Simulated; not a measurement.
Results of a calculation; reference values are marked as such.
The calcium ion Ca+, configuration [Ar] 4p(1/2: 1, 3/2: 0) (not the ground configuration).

Level of theory: Dirac Kohn-Sham, BLYP, spin-unpolarised, spherical densities, finite nucleus; Fermi nuclear charge, rms radius 3.4776 fm (a radial shooting solver on a logarithmic mesh with Libxc functionals).

Energy parts (hartree):
| part | energy |
|---|---|
| total | -680.22426 |
| kinetic | 685.62166 |
| electron-nucleus | -1610.63474 |
| Hartree | 280.83795 |
| exchange-correlation | -36.04914 |

Orbitals (lengths in bohr, moments of r in powers of bohr; <r^-3> diverges for s and p1/2):
orbital  occ.  eigenvalue (hartree)   <1/r>  <r^-3>
1s1/2       2             -145.4859   19.74       -
2s1/2       2             -15.52458   4.053       -
2p1/2       2             -12.69619   3.980       -
2p3/2       4             -12.56048   3.938   184.5
3s1/2       2              -2.01847   1.215       -
3p1/2       2              -1.32718   1.088       -
3p3/2       4              -1.31284   1.080   19.61
4p1/2       1              -0.23739  0.3014       -
4p3/2       0              -0.23615  0.2999   1.703

The highest occupied level is 4p1/2 at -6.460 eV. The density falls to 0.001 e/bohr^3 at r = 4.49 bohr. Summed over all electrons, <r^2> = 36.66 bohr^2, which gives a Langevin (diamagnetic) susceptibility term of -29 x 10^-6 cm^3/mol.

The run behind this took 0.09 s of wall time on one thread (processor not recorded).
